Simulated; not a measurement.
Ra IV, configuration [Hg] 6p5. Method: scalar-relativistic Kohn-Sham, B86b exchange with PBE correlation, spin-polarised, spherical densities, finite nucleus; open shells are filled with parallel spins first (spin-orbit coupling, left out, can overturn this in heavy ions); Fermi nuclear charge, rms radius 5.7211 fm; computed with a radial shooting solver on a logarithmic mesh with Libxc functionals.

Normalised radial functions P(r) = r R(r), r in bohr:

r,5d up,6s down
0.0007651,0.0000,0.0456
0.001029,0.0000,0.0556
0.001383,0.0000,0.0672
0.001859,0.0001,0.0799
0.0025,0.0002,0.0932
0.003361,0.0005,0.1056
0.004519,0.0010,0.1146
0.006075,0.0023,0.1166
0.008168,0.0049,0.1063
0.01098,0.0105,0.0779
0.01465,0.0214,0.0287
0.01969,0.0431,-0.0428
0.02648,0.0831,-0.1212
0.0356,0.1503,-0.1736
0.04786,0.2487,-0.1534
0.06434,0.3622,-0.0308
0.08651,0.4345,0.1520
0.1163,0.3672,0.2503
0.1564,0.0811,0.1098
0.2102,-0.3496,-0.2077
0.2827,-0.6241,-0.3442
0.38,-0.4108,-0.0287
0.5109,0.2683,0.4374
0.6869,0.9514,0.4263
0.9236,1.1553,-0.1881
1.242,0.8558,-0.8129
1.669,0.4183,-0.9102
2.245,0.1308,-0.5687
3.018,0.0236,-0.2073
4.057,0.0021,-0.0409
5.455,0.0001,-0.0037

5d up: eigenvalue -93.681 eV, 2 radial nodes at r = 0.166, 0.461 bohr, <r> = 0.994 bohr, 90 % of the charge inside 1.46 bohr. 6s down: eigenvalue -57.983 eV, 5 radial nodes at r = 0.0166, 0.0678, 0.174, 0.387, 0.857 bohr, <r> = 1.64 bohr, 90 % of the charge inside 2.33 bohr.

The calculation behind this needed 0.39 s (wall time) on one thread (processor not recorded).
